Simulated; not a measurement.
Gas-phase electronic energies from the program, PBE0-D4/def2-TZVP geometries. CCSD(T)/CBS adds triple-zeta CCSD(T) − MP2 to the extrapolated MP2 energy (def2 sets, frozen cores). DFT in def2-TZVPP. One conformer a species, not always the lowest.

Consider the formal exchange of groups at a C–Al bond: `C[CH](C)[Al]([Cl])[CH](C)C` + `CB(Cl)Cl` → `CC(C)CB(Cl)Cl` + `C[CH](C)[AlH][Cl]`.

`C[CH](C)[Al]([Cl])[CH](C)C`:

```xyz
22

C    -2.609    0.524   -1.535
C    -1.198    0.749   -0.999
C    -1.107    2.049   -0.195
Al   -0.466   -0.755    0.032
Cl   -1.575   -2.556    0.108
C     1.245   -0.673    0.995
C     1.699   -1.999    1.598
C     2.334   -0.060    0.110
H    -3.332    0.409   -0.721
H    -2.679   -0.375   -2.151
H    -2.941    1.374   -2.144
H    -0.520    0.851   -1.861
H    -1.411    2.911   -0.801
H    -1.768    2.030    0.678
H    -0.095    2.250    0.169
H     1.063    0.032    1.823
H     1.891   -2.746    0.821
H     0.951   -2.426    2.270
H     2.629   -1.878    2.166
H     3.263    0.091    0.673
H     2.581   -0.713   -0.734
H     2.045    0.911   -0.304
```

`CB(Cl)Cl`:

```xyz
7

C    -0.284   -0.638   -0.292
B     0.296    0.649    0.351
Cl    2.023    0.877    0.525
Cl   -0.751    1.948    0.884
H    -0.356   -0.467   -1.374
H     0.365   -1.504   -0.153
H    -1.292   -0.864    0.059
```

`CC(C)CB(Cl)Cl`:

```xyz
16

C     1.602   -0.608   -0.722
C     0.272   -0.466    0.003
C     0.486   -0.070    1.457
C    -0.629    0.546   -0.706
B    -2.117    0.636   -0.260
Cl   -3.027    2.117   -0.479
Cl   -2.974   -0.742    0.401
H     1.461   -0.928   -1.757
H     2.243   -1.342   -0.227
H     2.139    0.346   -0.738
H    -0.233   -1.439   -0.015
H    -0.459   -0.006    2.002
H     0.978    0.906    1.521
H     1.119   -0.796    1.974
H    -0.178    1.545   -0.675
H    -0.684    0.300   -1.779
```

`C[CH](C)[AlH][Cl]`:

```xyz
13

C     1.194    0.232    0.811
C    -0.160    0.351    0.115
C    -0.008    0.575   -1.390
Al   -1.393   -1.123    0.499
Cl   -1.117   -2.267    2.247
H     1.094    0.100    1.891
H     1.763   -0.623    0.434
H     1.805    1.126    0.638
H    -0.674    1.234    0.530
H    -0.971    0.686   -1.897
H     0.517   -0.258   -1.869
H     0.577    1.479   -1.597
H    -2.627   -1.512   -0.411
```

```tsv
level	ΔE (kcal/mol)
PBE0-D4	6.2
r2SCAN0-D4	6.1
PBE-QIDH	5.2
revPBE	7.7
r2SCAN	6.5
PBE0	6.2
RPA@PBE/def2-TZVPP	4.2
SCS-MP2/def2-TZVPP	4.7
```

(1) What does CCSD(T)/CBS give? (An estimate is asked.)

Largest T1 diagnostic among the species: 0.011.

Results:

(1) Computed: +5.2 kcal/mol. The listed levels differ from it by 1.0, 0.9, 0.0, 2.5, 1.3, 1.0, -1.0, -0.5 kcal/mol.

From PBE to PBE0 (25 % exact exchange), in def2-TZVPP and without D4, ΔE moves by −0.8 kcal/mol. In def2-TZVPP, CCSD(T) changes the Hartree–Fock value by +1.1 kcal/mol (the triples alone add +0.2 kcal/mol) and MP2 changes it by +1.3 kcal/mol.

CCSD(T)/CBS has its own doubt, a few kJ/mol and more with outer-core shells, so smaller differences from it don't rank the levels.

Wall times of runs on species here (7 to 22 atoms): PBE0-D4/def2-TZVPP single point (4 runs), 1.6 to 4.8 s each on 2 to 4 threads, plus one NVIDIA H100 GPU for 2 of the runs; r2SCAN0-D4/def2-TZVPP single point (4 runs), 2.9 to 6.5 s each on 2 to 4 threads, plus one NVIDIA H100 GPU for 2 of the runs; CCSD(T)/def2-TZVPP single point (4 runs), 25 s to 3.2 min each on 2 to 4 threads, plus one NVIDIA H100 GPU for 2 of the runs; PBE0-D4/def2-TZVP relaxation (4 runs), 16 to 84 s each on 2 to 4 threads, plus one NVIDIA H100 GPU for 2 of the runs; PBE0-D4/def2-TZVP vibrational analysis (3 runs), 52 s to 3.1 min each on 2 to 4 threads, plus one NVIDIA H100 GPU for one of the runs. They ran on AMD EPYC 7R13 or Arm Neoverse V1 (where recorded). Some hosts and some GPUs were shared, so the times are rough. The program was a development build.
